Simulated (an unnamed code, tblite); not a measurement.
Species of one formula, C10H18O4RuSi2 (singlet), each relaxed with PBE-D4/def2-SVP in the unnamed code.

In the def2 sets Ru takes a core potential; there is no spin–orbit coupling. The xTB rows come from tblite. Correlated methods freeze 24 core orbitals; core or outer-core shells of Ru are correlated, in sets that lack core-valence functions. Single mean-field runs in def2-TZVP are fitted with def2-universal-jkfit.

A: At MP2/def2-SVP, RPA@PBE/def2-SVP the test of the restricted singlet for broken spin symmetry was undecided. B: At MP2/def2-SVP, RPA@PBE/def2-SVP the test of the restricted singlet for broken spin symmetry was undecided.

Other spin states weren't relaxed.

A: cis-Ru(SiMe3)2(CO)4 (C₁₀H₁₈O₄RuSi₂)

B: trans-Ru(SiMe3)2(CO)4 (C10H18O4RuSi2)

Task: Estimate their order by electronic energy at PBE0-D4/def2-TZVP, counted from the lowest.

Result: A (0.00) < B (0.09), in eV.

Task: Do the other levels pick the same lowest one?

Result: Not GFN1-xTB, GFN2-xTB, HF/def2-SVP. Energies above each level's lowest (eV):

```csv
level,A,B
GFN1-xTB,0.23,0.00
GFN2-xTB,0.40,0.00
HF/def2-SVP,0.29,0.00
PBE-D4/def2-SVP,0.00,0.18
PBE-D4/def2-TZVP,0.00,0.16
r2SCAN-D4/def2-TZVP,0.00,0.10
r2SCANh-D4/def2-TZVP,0.00,0.07
PBE0-D4/def2-SVP,0.00,0.11
PBE0-D4/def2-TZVP,0.00,0.09
RPA@PBE/def2-SVP,0.00,0.10
MP2/def2-SVP,0.00,0.32
```
Point groups (tolerance 0.1 Å): A not assigned, B not assigned. A and B have the same bonds, so they are conformers or stereoisomers.

The unnamed code was a development build.
